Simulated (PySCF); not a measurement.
Al2(mu-H)2(Me)4 (C₄H₁₄Al₂), SMILES [CH3][AlH][CH3].[CH3][AlH][CH3] (of the two monomers; the molecule is their bridged dimer), neutral, multiplicity 1. Atoms are numbered in the order given.

```xyz
20

Al     0.0000     0.0000     1.3119
Al     0.0000     0.0000    -1.3119
H     -1.1504     0.0000     0.0000
C      0.0000     1.7562     2.1801
H      0.8867     1.8849     2.8248
H      0.0000     2.5819     1.4495
H     -0.8867     1.8849     2.8248
C      0.0000    -1.7562     2.1801
H      0.8867    -1.8849     2.8248
H     -0.8867    -1.8849     2.8248
H      0.0000    -2.5819     1.4495
H      1.1504     0.0000     0.0000
C      0.0000     1.7562    -2.1801
H      0.8867     1.8849    -2.8248
H     -0.8867     1.8849    -2.8248
H      0.0000     2.5819    -1.4495
C      0.0000    -1.7562    -2.1801
H      0.8867    -1.8849    -2.8248
H      0.0000    -2.5819    -1.4495
H     -0.8867    -1.8849    -2.8248
```
Charge 0, spin multiplicity 1.

Geometry: B3LYP-D3(BJ)/def2-SVP. The isomer is the one that the SMILES or the coordinates give; other isomers of the formula were not compared.

Calculation: PBE/def2-TZVP run with PySCF.

ESP charges are fitted to the potential on shells at 1.4 to 2.0 van der Waals radii. Atomic charges (e):

| atom | meta-Löwdin | ESP fit |
|---|---|---|
| Al1 | 0.64 | ? |
| Al2 | 0.64 | ? |
| H3 | -0.13 | ? |
| C4 | -0.64 | ? |
| H5 | 0.13 | ? |
| H6 | 0.13 | ? |
| H7 | 0.13 | ? |
| C8 | -0.64 | ? |
| H9 | 0.13 | ? |
| H10 | 0.13 | ? |
| H11 | 0.13 | ? |
| H12 | -0.13 | ? |
| C13 | -0.64 | ? |
| H14 | 0.13 | ? |
| H15 | 0.13 | ? |
| H16 | 0.13 | ? |
| C17 | -0.64 | ? |
| H18 | 0.13 | ? |
| H19 | 0.13 | ? |
| H20 | 0.13 | ? |

Q: Fill in the missing entries. (An estimate is asked for; the answer gives what the named calculation found.)

A: 
- Al1, ESP fit: 0.98
- Al2, ESP fit: 0.98
- H3, ESP fit: -0.29
- C4, ESP fit: -0.92
- H5, ESP fit: 0.19
- H6, ESP fit: 0.18
- H7, ESP fit: 0.19
- C8, ESP fit: -0.92
- H9, ESP fit: 0.19
- H10, ESP fit: 0.19
- H11, ESP fit: 0.18
- H12, ESP fit: -0.29
- C13, ESP fit: -0.92
- H14, ESP fit: 0.19
- H15, ESP fit: 0.19
- H16, ESP fit: 0.18
- C17, ESP fit: -0.92
- H18, ESP fit: 0.19
- H19, ESP fit: 0.18
- H20, ESP fit: 0.19
